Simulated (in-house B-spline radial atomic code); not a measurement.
Atomic self-consistent-field run: Lr⁴⁺. Computed with an all-electron radial atomic-structure program (B-spline basis): scalar-relativistic (X2C) BLYP, spin-polarised, spherical fractional occupations, Fermi nucleus of rms radius 5.94651 fm.

Command:
```bash
python run_scf.py task.json out
```
Settings (nuclear radius in fm, mass in u):
```
Z                103
configuration    [Rn] 5f13
hamiltonian      x2c
method           b88,lyp
spin_polarised   True
nucleus          fermi
rms_radius       5.94651
atomic_mass      266.11987
speed_of_light   137.035999084
```

Output (hartree, bohr):
```
 radial grid: 72 intervals, B-splines of order 8, outer radius 40.8511 bohr

 iter        energy (Eh)    residual
    1      -37541.033939    2.30e+00
    2      -37546.396898    5.72e-01
    3      -37554.043721    1.44e-01
    4      -37554.271925    3.94e-02
    5      -37554.288674    1.58e-02
    6      -37554.292748    8.76e-03
    7      -37554.294741    2.19e-03
    8      -37554.294859    1.22e-04
    9      -37554.294860    3.36e-06
   10      -37554.294860    1.27e-07

 total energy                    -37554.29486
 kinetic                           49506.6192
 electron-nucleus                -100123.7985
 Hartree                           13669.2813
 exchange-correlation               -606.3967

 orbital      occ     eigenvalue          <r>       <r^2>       <1/r>       r_max
 1s up      1.000     -5621.9474    0.0104126 0.000160958     184.191    0.005357
 1s down    1.000     -5621.9474    0.0104126 0.000160958     184.191    0.005357
 2s up      1.000     -1100.5382    0.0467371  0.00266826     45.0463     0.03989
 2s down    1.000     -1100.5380     0.046737  0.00266826     45.0463     0.03989
 2p up      3.000      -883.0222     0.045275  0.00253809     29.0219     0.03457
 2p down    3.000      -883.0219    0.0452749  0.00253808      29.022     0.03457
 3s up      1.000      -288.7685     0.123287   0.0175789       15.48      0.1149
 3s down    1.000      -288.7620     0.123286   0.0175786     15.4802      0.1149
 3p up      3.000      -229.6478     0.129566   0.0196194     11.3234      0.1197
 3p down    3.000      -229.6409     0.129565    0.019619     11.3236      0.1197
 3d up      5.000      -182.6285     0.120013   0.0168333     9.97934     0.09901
 3d down    5.000      -182.6229     0.120011   0.0168328     9.97949     0.09901
 4s up      1.000       -79.3846     0.265632   0.0798661     6.44997       0.255
 4s down    1.000       -79.3806     0.265637    0.079868     6.44968       0.255
 4p up      3.000       -60.0439     0.289684   0.0954784     5.03599      0.2765
 4p down    3.000       -60.0405     0.289683   0.0954764     5.03589      0.2765
 4d up      5.000       -42.3723     0.301286    0.104418     4.42197      0.2807
 4d down    5.000       -42.3685     0.301278    0.104409     4.42197      0.2807
 5s up      1.000       -19.8176     0.535913    0.321419     2.88306      0.5156
 5s down    1.000       -19.7994     0.535753    0.321236     2.88442      0.5155
 5p up      3.000       -13.5057     0.606708    0.413482     2.30916      0.5765
 5p down    3.000       -13.4831     0.606529    0.413258     2.31019      0.5763
 4f up      7.000       -25.5386     0.290046   0.0974711     4.05659      0.2387
 4f down    7.000       -25.5326     0.290035   0.0974591     4.05659      0.2387
 5d up      5.000        -7.4114     0.701271    0.558403     1.91264      0.6439
 5d down    5.000        -7.3862     0.701169    0.558309     1.91323      0.6437
 6s up      1.000        -4.1341      1.15984     1.50109     1.19387       1.068
 6s down    1.000        -4.1149      1.16135      1.5051     1.19184       1.069
 6p up      3.000        -2.6095      1.43662      2.3126    0.907052       1.287
 6p down    3.000        -2.5964      1.43977     2.32293    0.904615       1.289
 5f up      7.000        -2.0175      0.95303     1.08485     1.38264      0.7592
 5f down    6.000        -1.9940     0.955476     1.09163     1.38029      0.7592
```

Time taken, with all properties: 0.44 s on 1 thread of Intel(R) Xeon(R) Platinum 8488C, with other jobs on the host.

One-electron X2C: radii and densities carry no picture-change correction, so inner-shell <1/r> comes out high (for 1s by about 2 % at Z = 33, 5 % at 54, 10 % at 75, 30 % at 118) and <r> low.
